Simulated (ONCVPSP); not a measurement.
nobelium, ONCV: configuration errors across variants

ONCVPSP 4.0.1 input, shortened (lines: element, Z, core and valence counts, functional; n l f; lmax; l rc ep ncon nbas qcut; lloc lpopt rc5 dvloc0; l nproj debl; icmod fcfact rcfact), PBE, scalar-relativistic:

```
  No 102.00   12    6        4      upf
    1    0    2.00
    2    0    2.00
    2    1    6.00
    3    0    2.00
    3    1    6.00
    3    2   10.00
    4    0    2.00
    4    1    6.00
    4    2   10.00
    4    3   14.00
    5    0    2.00
    5    1    6.00
    5    2   10.00
    5    3   14.00
    6    0    2.00
    6    1    6.00
    7    0    1.75
    7    1    0.25
    3
    0    2.15    0.00    5    9    5.50
    1    2.40    0.00    4    8    5.60
    2    1.15    0.00    4    9   11.80
    3    1.45    0.00    4    8   13.50
    4    2    1.15    6.00
    0    2    3.10
    1    2    0.90
    2    2    1.70
    3    2    2.40
    1    0.50    0.00
```

In the d channel the program set the typed energies aside and used -5.404, 0.250 Ha.

All-electron excitation energies from the reference (eV): (1) 5d10 5f14 6s2 6p6 7s2 7p0 -0.844; (2) 5d10 5f14 6s2 6p6 7s1 7p0 6.040; (3) 5d10 5f14 6s2 6p6 7s0 7p1 10.773.

Errors AE − PS in meV (a dash: test not solved or not reliable):

```
      change   (1)   (2)   (3)  bound ghosts  GHOST(+) flags above zero
        base  +0.7  -4.4  -8.4          none                       none
 d: qcut 7.2  +0.7  -4.4  -8.4          none                       none
   d: qcut 8  +0.7  -4.4  -8.4          none                       none
 d: qcut 9.3  +0.7  -4.4  -8.4          none                       none
d: qcut 10.5  +0.7  -4.4  -8.4          none                       none
d: qcut 11.5  +0.7  -4.4  -8.4          none                       none
d: qcut 12.8  +0.7  -4.4  -8.4          none                       none
d: qcut 14.2  +0.7  -4.4  -8.3          none                       none
d: qcut 15.3  +0.7  -4.4  -8.3          none                       none
d: qcut 16.3  +0.7  -4.4  -8.4          none                       none
```

Give the same row for: d: qcut 18.

+0.7, -4.4, -8.3; bound ghosts: none; GHOST(+) flags above zero: none.

Time and hardware: 11 timed runs behind this took 6.1 to 8.1 s of wall time each (median 7 s), on one thread (processor not recorded).
